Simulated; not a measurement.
Results at the PBE0-D4/def2-TZVP geometry: HOMO–LUMO gap (B3LYP/def2-TZVPP) 4.81 eV; ideal-gas entropy at 298 K and 1 bar (rigid rotor, harmonic PBE0-D4/def2-TZVP) 415 J/(mol·K); LUMO energy (PBE0/def2-TZVPP) -1.86 eV.

Each molecule was computed in one conformer, which needn't be the lowest.

Task: Which molecule gave them?
A. `O=C([SiH3])[SiH](O)Cl`
B. `[CH3][Al]([OH])[AlH2]`
C. `O=C[SiH2][SiH](O)Cl`
D. `BB1C=C1`

Result: C. The others give `O=C([SiH3])[SiH](O)Cl`: 4.11, 407, -2.41; `BB1C=C1`: 6.01, 278, -1.58; `[CH3][Al]([OH])[AlH2]`: 4.20, 380, -2.12.

B3LYP here is the variant with VWN-RPA as its local correlation; programs differ in this.

Wall times of runs on species here: PBE0-D4/def2-TZVP vibrational analysis (4 runs), 63 s to 3.9 min each. They ran on 2 to 4 threads of Arm Neoverse V1 or Arm Neoverse V2 (where recorded). Some shared hosts; development build.
